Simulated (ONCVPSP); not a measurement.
**Am (Z = 95), ONCV: configuration errors across variants**

```
Element                 : americium
Generator               : ONCVPSP 4.0.1
Type                    : optimised norm-conserving Vanderbilt (ONCV)
Functional              : PBE
Relativity              : scalar-relativistic
Frozen core             : [Xe] 4f14 5d10
Valence charge          : 17
Reference configuration : 5f6.5 6s2 6p6 6d0.5 7s2
Partial waves           : 6s+7s: rc 2.20 bohr, ncon 4, nbas 7, qcut 6.6 1/bohr, 2 projectors; 6p: rc 1.85 bohr, ncon 4, nbas 8, qcut 4.4 1/bohr, 1 projector; 6d: rc 2.90 bohr, ncon 3, nbas 7, qcut 3.6 1/bohr, 1 projector; 5f: rc 1.50 bohr, ncon 3, nbas 8, qcut 9.3 1/bohr, 1 projector
Local potential         : polynomial inside 1.15 bohr (lpopt 4, dvloc0 0 Ha)
Core correction         : none
```

All-electron excitation energies from the reference (eV): (1) 5f7 6s2 6p6 6d0 7s2 -1.006; (2) 5f7 6s2 6p6 6d0 7s1 5.387; (3) 5f7 6s2 6p6 6d0 7s0 17.262; (4) 5f7 6s2 6p6 6d1 7s0 7.767.

A true bound ghost makes a file unfit for plane-wave use even where its test errors are small: the radial tests pick states by their node count and pass the ghost by.

Errors AE − PS in meV (a dash: test not solved or not reliable):

```
    change   (1)   (2)   (3)   (4)  bound ghosts  GHOST(+) flags above zero
      base  +3.7  +5.3  +2.9  +4.5          s, p                          d
d: rc 2.04  +4.6  +6.3  +3.9  +3.2          s, p                       none
d: rc 2.28  +4.8  +6.4  +4.1  +2.9          s, p                          d
d: rc 2.58  +4.6  +6.2  +3.8  +3.2          s, p                          d
d: rc 2.86  +3.9  +5.4  +3.0  +4.3          s, p                          d
 d: rc 3.1  +2.7  +4.3  +2.2  +6.0          s, p                          d
d: rc 3.72  -2.0  +0.5  +0.9   +12          s, p                          d
d: rc 3.98  -4.6  -1.2  +1.2   +16          s, p                          d
d: rc 4.22  -7.3  -2.7  +2.1   +19          s, p                          d
```

Task: Give the same row for: d: rc 3.46.

Result: +0.3, +2.2, +1.2, +9.4; bound ghosts: s, p; GHOST(+) flags above zero: d.

Cost: 10 timed runs behind this needed 4 to 4.8 s of wall time each (median 4.3 s), on one thread (processor not recorded).
